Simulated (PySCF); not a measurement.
Ga(H)2(Me)(NH3) (CH8GaN), SMILES N.[GaH2][CH3] (of its parts, which are bonded in the computed structure), neutral, multiplicity 1. Atoms are numbered in the order given.

```xyz
11

Ga    -0.4832     0.1329     0.0000
H     -1.2659    -0.1221     1.3595
H     -1.2659    -0.1221    -1.3595
C      1.0031     1.4725     0.0000
H      0.5913     2.4956     0.0000
H      1.6429     1.3823    -0.8942
H      1.6429     1.3823     0.8942
N      0.7018    -1.7038     0.0000
H      1.3020    -1.7575    -0.8251
H      0.0997    -2.5291     0.0000
H      1.3020    -1.7575     0.8251
```

Coordinates come from a B3LYP-D3(BJ)/def2-SVP optimisation. The structure was generated by enumeration; whether it is a known compound was not checked.

Two levels are set side by side: PBE/pcSseg-1 (PySCF) and HF/pcSseg-1 (PySCF). GIAO shifts against NH3 (¹⁵N), TMS (¹H), TMS (¹³C) at the same level; non-relativistic, no solvent, atoms listed together averaged. Differences are taken from unrounded values.

```json
[
 {"quantity": "δ(¹H) of H2, H3 (ppm)", "HF": "4.26", "PBE": "4.99", "PBE minus HF": "0.72"},
 {"quantity": "δ(¹³C) of C4 (ppm)", "HF": "-8.5", "PBE": "-5.2", "PBE minus HF": "3.3"},
 {"quantity": "δ(¹⁵N) of N8 (ppm)", "HF": "22.8", "PBE": "33.4", "PBE minus HF": "10.6"}
]
```

Rough cost on one machine, each run with all the roots and properties that it gave: HF against PBE within a factor of 2.
